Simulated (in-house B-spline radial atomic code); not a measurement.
## Removing one electron from the livermorium ion Lv²⁺

Closed shell [Rn] 5f14 6d10 7s2 (7p1/2)2. Computed with an all-electron radial atomic-structure program (B-spline basis): Koopmans values of Dirac-Hartree-Fock plus a diagonal self-energy, in second order or with its direct term screened (direct RPA, with the hole-particle interaction, or full time-dependent Hartree-Fock), linearised in energy; no-pair Dirac-Coulomb Hamiltonian, finite nucleus. Shifts add to the Koopmans value (the ΔSCF shift is orbital relaxation alone); the final value takes TDHF screening with Breit and QED.

The shells are closed in jj coupling only; the real ground state mixes other jj configurations.

The configuration is carried over from the isoelectronic series.

Command:
```bash
python run_mb.py task.json out
```
Settings (nuclear radius in fm, box in bohr, cutoff in hartree; a minus after a letter marks j = l - 1/2):
```
basis_form          2
Z                   116
core_configuration  [Rn] 5f14 6d10 7s2 7p-2
rms_radius          6.12259
mass_number         293
speed_of_light      137.036
box_radius          16.642
lmax                7
intervals           63
virtual_cutoff      53824.0
```

Cost of the run: 2.7 min on 1 thread of Intel(R) Xeon(R) Platinum 8488C, on a shared host.

Energies in eV:

```csv
subshell,Koopmans,ΔSCF shift,second order,direct RPA,hole-particle,TDHF,Breit + QED,final
7p1/2,29.442,-0.434,?,?,?,?,?,?
```

(1) What does the self-energy do to 7p1/2?

Results:

(1) It shifts the removal energy by 0.100 eV in second order, 0.476 with direct RPA, 0.409 with the hole-particle term and 0.425 with TDHF screening (quasi-particle weight 0.966); Breit and QED add -0.118 eV. The final value is 29.749 eV.
